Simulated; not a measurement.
A nudged elastic band was laid between two geometries of C3H8N2Si (14 atoms, charge 0, multiplicity 1).

The calculation used RKS B3LYP-D4/STO-3G.

```json
{
 "movable images": "7",
 "climbing image": "yes",
 "spring": "5.0 eV/Å²",
 "optimiser": "quadratic models (default)",
 "start path": "IDPP",
 "force threshold": "0.03 eV/Å",
 "iteration limit": "59",
 "end points": "relaxed"
}
```

Initial state:

```xyz
14
Properties=species:S:1:pos:R:3
N 0.443 0.324 -2.232
C 0.481 0.048 -0.817
C 1.091 -0.966 -0.149
C 0.620 -0.833 1.320
Si -0.380 0.660 0.731
N -2.120 0.534 0.934
H 0.479 1.362 -2.408
H 1.284 -0.090 -2.712
H 1.779 -1.731 -0.533
H 1.432 -0.649 2.042
H 0.035 -1.695 1.681
H -0.004 1.984 1.185
H -2.518 -0.320 0.476
H -2.637 1.342 0.510
```

Final state:

```xyz
14
Properties=species:S:1:pos:R:3
N 0.588 0.545 -2.215
C 0.525 0.119 -0.842
C 1.070 -0.975 -0.246
C 0.508 -0.983 1.195
Si -0.392 0.620 0.700
N -2.139 0.723 0.570
H 0.597 1.595 -2.286
H 1.465 0.196 -2.679
H 1.762 -1.716 -0.668
H 1.275 -0.911 1.983
H -0.127 -1.856 1.419
H 0.039 1.828 1.375
H -2.603 0.952 1.481
H -2.581 -0.167 0.242
```

Question: What changes between the two ends?

Answer: No bond is made or broken. The dihedral C2–Si5–N6–H13 goes from 33 to 177°.

Question: What energy profile does the band end with?

Answer: The run converged. The highest image is number 4 of 0 to 8, 0.135 eV above the first end and 0.116 eV above the last; the last end lies 0.019 eV above the first. A vibrational analysis at the climbing image gives one clearly imaginary mode, 241i cm⁻¹: a first-order saddle point. Limits of this set-up: minimal basis.

```csv
image,path coordinate (Å),energy (eV),dihedral C2–Si5–N6–H13 (°)
0,0.00,0.000,33
1,0.39,0.018,48
2,0.79,0.064,65
3,1.18,0.114,83
4,1.58,0.135,102
5,1.97,0.115,121
6,2.36,0.070,141
7,2.75,0.033,160
8,3.14,0.019,177
```

Question: What is the geometry of the highest image?

Answer: 
```xyz
14
Properties=species:S:1:pos:R:3
N 0.493 0.697 -2.143
C 0.491 0.204 -0.790
C 1.026 -0.935 -0.275
C 0.534 -0.994 1.192
Si -0.362 0.632 0.810
N -2.150 0.662 0.842
H 0.582 1.746 -2.160
H 1.315 0.313 -2.678
H 1.674 -1.676 -0.765
H 1.342 -0.963 1.941
H -0.101 -1.868 1.413
H 0.136 1.812 1.492
H -2.489 -0.226 1.297
H -2.505 0.566 -0.146
```

Question: What are the harmonic wavenumbers there?

Answer: 241i, 157, 175, 275, 316, 358, 486, 569, 631, 690, 752, 771, 848, 858, 908, 934, 990, 1033, 1122, 1191, 1201, 1280, 1358, 1442, 1667, 1784, 1823, 1851, 2631, 3314, 3416, 3422, 3522, 3545, 3697, 3737 cm⁻¹.

Time of the run: 2.7 min on 1 thread of Arm Neoverse V1, on a shared host, peak memory 0.12 GiB.
